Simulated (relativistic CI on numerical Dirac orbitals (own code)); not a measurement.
## Line list: Electric-dipole lines, Hs LXVII

Calculated at this level of theory: Dirac-Coulomb-Breit CI, separate exchange-only KLI orbitals for each configuration, a model potential for QED, unscaled Slater integrals (own radial code, finite nucleus).

Configuration list (outside the closed core [Ar] 3d10): 4s²4p⁶4d⁶, 4s²4p⁶4d⁵4f, 4s²4p⁵4d⁷, 4s²4p⁵4d⁶4f, 4s4p⁶4d⁷, 4s4p⁶4d⁶4f, 4s²4p⁶4d⁵5s, 4s²4p⁶4d⁴4f5s, 4s²4p⁶4d⁵5d, 4s²4p⁶4d⁵6s, 4s4p⁶4d⁶5s, 4p⁶4d⁸, 4p⁵4d⁹, 4p⁵4d⁸4f, 4s²4p⁶4d⁴5s², 4s²4p⁶4d³4f5s², 4s²4p⁵4d⁴4f5s², 4s4p⁶4d⁴4f5s². Double excitations out of closed p, d and f shells are left out; levels of such configurations are missing from the list, as are those of other unlisted configurations, and high levels can miss mixing partners.

| λ vac (nm) | Lower | Upper | A (s⁻¹) | gf | Branching (%) |
| --- | --- | --- | --- | --- | --- |
| 2.2662 | 4s²4p⁶4d⁶ ³F4 [1] | 4s²4p⁶4d⁵4f ³D°3 [139] | 8.02e+12 | 4.32e+00 | 61.7 |
| 2.2696 | 4s²4p⁶4d⁶ ³P2 [2] | 4s²4p⁶4d⁵4f ³D°1 [144] | 5.73e+12 | 1.33e+00 | 91.1 |
| 2.2769 | 4s²4p⁶4d⁶ ⁵D4 [5] | 4s²4p⁶4d⁵4f ³D°3 [317] | 3.07e+12 | 1.67e+00 | 57.2 |
| 2.2773 | 4s²4p⁶4d⁶ ⁵D3 [4] | 4s²4p⁶4d⁵4f ³F°2 [316] | 3.93e+12 | 1.53e+00 | 53.8 |
| 2.2778 | 4s²4p⁶4d⁶ ⁵D4 [5] | 4s²4p⁶4d⁵4f ³G°4 [315] | 1.62e+12 | 1.14e+00 | 28.3 |
| 2.2795 | 4s²4p⁶4d⁶ ³P2 [2] | 4s²4p⁶4d⁵4f ³P°1 [142] | 3.76e+12 | 8.80e-01 | 89.7 |
| 2.2815 | 4s²4p⁶4d⁶ ³F4 [1] | 4s²4p⁶4d⁵4f ³F°4 [133] | 4.90e+12 | 3.44e+00 | 96.1 |
| 2.2841 | 4s²4p⁶4d⁶ ³F4 [1] | 4s²4p⁶4d⁵4f ³F°4 [132] | 4.89e+12 | 3.45e+00 | 99.7 |
| 2.2847 | 4s²4p⁶4d⁶ ⁵D4 [5] | 4s²4p⁶4d⁵4f ³F°3 [310] | 3.89e+12 | 2.13e+00 | 60.5 |
| 2.2867 | 4s²4p⁶4d⁶ ³F4 [1] | 4s²4p⁶4d⁵4f ¹F°3 [131] | 3.04e+12 | 1.67e+00 | 64.0 |
| 2.2909 | 4s²4p⁶4d⁶ ³P2 [2] | 4s²4p⁶4d⁵4f ³D°3 [139] | 4.97e+12 | 2.74e+00 | 38.2 |
| 2.2929 | 4s²4p⁶4d⁶ ³G5 [7] | 4s²4p⁶4d⁵4f ³F°4 [320] | 2.53e+12 | 1.79e+00 | 44.7 |
| 2.2948 | 4s²4p⁶4d⁶ ³P0 [3] | 4s²4p⁶4d⁵4f ³D°1 [156] | 9.63e+12 | 2.28e+00 | 80.1 |
| 2.2951 | 4s²4p⁶4d⁶ ³F4 [1] | 4s²4p⁶4d⁵4f ³F°4 [126] | 2.84e+12 | 2.02e+00 | 84.0 |
| 2.3017 | 4s²4p⁶4d⁶ ⁵D1 [6] | 4s²4p⁶4d⁵4f ³D°2 [309] | 6.02e+12 | 2.39e+00 | 67.8 |
| 2.3029 | 4s²4p⁶4d⁶ ¹D2 [15] | 4s²4p⁶4d⁵4f ³F°2 [363] | 6.07e+12 | 2.41e+00 | 51.9 |
| 2.3055 | 4s²4p⁶4d⁶ ³P2 [2] | 4s²4p⁶4d⁵4f ¹D°2 [134] | 7.23e+12 | 2.88e+00 | 99.2 |
| 2.3087 | 4s²4p⁶4d⁶ ³G5 [7] | 4s²4p⁶4d⁵4f ³G°5 [311] | 5.66e+12 | 4.97e+00 | 60.3 |
| 2.3088 | 4s²4p⁶4d⁶ ³H6 [8] | 4s²4p⁶4d⁵4f ³G°5 [311] | 3.01e+12 | 2.64e+00 | 32.1 |
| 2.3106 | 4s²4p⁶4d⁶ ¹G4 [13] | 4s²4p⁶4d⁵4f ³G°4 [355] | 3.83e+12 | 2.76e+00 | 35.9 |
| 2.3118 | 4s²4p⁶4d⁶ ³P2 [2] | 4s²4p⁶4d⁵4f ¹F°3 [131] | 1.53e+12 | 8.60e-01 | 32.3 |
| 2.3126 | 4s²4p⁶4d⁶ ³H6 [8] | 4s²4p⁶4d⁵4f ³H°6 [307] | 1.38e+12 | 1.44e+00 | 75.4 |
| 2.3138 | 4s²4p⁶4d⁶ ³F3 [14] | 4s²4p⁶4d⁵4f ³G°4 [355] | 6.31e+12 | 4.56e+00 | 59.1 |
| 2.3174 | 4s²4p⁶4d⁶ ³G5 [7] | 4s²4p⁶4d⁵4f ³H°6 [303] | 2.24e+12 | 2.35e+00 | 28.6 |
| 2.3175 | 4s²4p⁶4d⁶ ³H6 [8] | 4s²4p⁶4d⁵4f ³H°6 [303] | 5.60e+12 | 5.86e+00 | 71.3 |
| 2.3188 | 4s²4p⁶4d⁶ ³P2 [2] | 4s²4p⁶4d⁵4f ³D°3 [128] | 4.01e+12 | 2.26e+00 | 73.4 |
| 2.3197 | 4s²4p⁶4d⁶ ⁵D3 [4] | 4s²4p⁶4d⁵4f ³D°3 [284] | 3.82e+12 | 2.16e+00 | 78.2 |
| 2.3233 | 4s²4p⁶4d⁶ ³F4 [1] | 4s²4p⁶4d⁵4f ³G°5 [118] | 5.98e+12 | 5.32e+00 | 98.8 |
| 2.3268 | 4s²4p⁶4d⁶ ⁵D3 [4] | 4s²4p⁶4d⁵4f ³G°4 [280] | 2.21e+12 | 1.61e+00 | 52.3 |
| 2.3285 | 4s²4p⁶4d⁶ ³F4 [1] | 4s²4p⁶4d⁵4f ³G°5 [117] | 1.88e+12 | 1.68e+00 | 98.1 |
| 2.3302 | 4s²4p⁶4d⁶ ¹G4 [13] | 4s²4p⁶4d⁵4f ¹H°5 [348] | 7.04e+12 | 6.30e+00 | 88.5 |
| 2.3308 | 4s²4p⁶4d⁶ ³D3 [10] | 4s²4p⁶4d⁵4f ³G°4 [315] | 2.49e+12 | 1.82e+00 | 43.3 |
| 2.3326 | 4s²4p⁶4d⁶ ³F4 [1] | 4s²4p⁶4d⁵4f ³G°5 [116] | 1.25e+12 | 1.13e+00 | 86.8 |
| 2.3332 | 4s²4p⁶4d⁶ ⁵D4 [5] | 4s²4p⁶4d⁵4f ⁵F°5 [274] | 2.39e+12 | 2.14e+00 | 65.3 |
| 2.3383 | 4s²4p⁶4d⁶ ³H6 [8] | 4s²4p⁶4d⁵4f ³I°7 [287] | 8.47e+12 | 1.04e+01 | 100.0 |
| 2.3398 | 4s²4p⁶4d⁶ ⁵D4 [5] | 4s²4p⁶4d⁵4f ³G°5 [267] | 2.67e+12 | 2.41e+00 | 73.5 |
| 2.3476 | 4s²4p⁶4d⁶ ³D3 [10] | 4s²4p⁶4d⁵4f ³G°4 [299] | 3.71e+12 | 2.76e+00 | 54.2 |
| 2.3491 | 4s²4p⁶4d⁶ ¹G4 [13] | 4s²4p⁶4d⁵4f ¹G°4 [332] | 3.28e+12 | 2.44e+00 | 53.1 |
| 2.3561 | 4s²4p⁶4d⁶ ³G5 [7] | 4s²4p⁶4d⁵4f ³H°6 [276] | 3.38e+12 | 3.66e+00 | 68.3 |
| 2.3562 | 4s²4p⁶4d⁶ ³H6 [8] | 4s²4p⁶4d⁵4f ³H°6 [276] | 1.57e+12 | 1.70e+00 | 31.7 |
| 2.3618 | 4s²4p⁶4d⁶ ³G5 [7] | 4s²4p⁶4d⁵4f ³H°6 [272] | 1.84e+12 | 2.00e+00 | 70.4 |
| 2.9328 | 4s²4p⁶4d⁶ ⁵D4 [5] | 4s²4p⁶4d⁵4f ³G°5 [137] | 9.02e+11 | 1.28e+00 | 75.9 |
| 2.9504 | 4s²4p⁶4d⁶ ³G5 [7] | 4s²4p⁶4d⁵4f ³H°6 [143] | 9.16e+11 | 1.55e+00 | 90.1 |
| 2.9717 | 4s²4p⁶4d⁶ ³H6 [8] | 4s²4p⁶4d⁵4f ³I°7 [138] | 1.02e+12 | 2.03e+00 | 100.0 |
| 3.0197 | 4s²4p⁶4d⁶ ³F4 [1] | 4s²4p⁶4d⁵4f ³G°5 [43] | 5.14e+11 | 7.74e-01 | 99.5 |

Terms are leading LS components. Brackets give the number of a level in order of energy, since labels repeat. The list gives strong lines, with weight on those to low levels, without lines whose two gauges differ by over a factor of 2.5, among the lowest 400 of 8057 levels, so that lines to higher ones, which can be the strongest, are missing. Levels whose partners in the same complex of configurations lie outside the list can be far off, and so can their lines. Rates are taken at the computed energies, electric ones in the length gauge.

At this charge energies of transitions that change n are usually good to better than 1 %, and those within a shell (Δn = 0) to a few per cent.

LS names give the leading component of a level, which can be under half, so a name can repeat, a term be missing and a line seem to break the LS rules.

The run behind this needed 7.1 s on one thread of AMD EPYC 9R14 (Zen 4). The host was shared with other jobs.
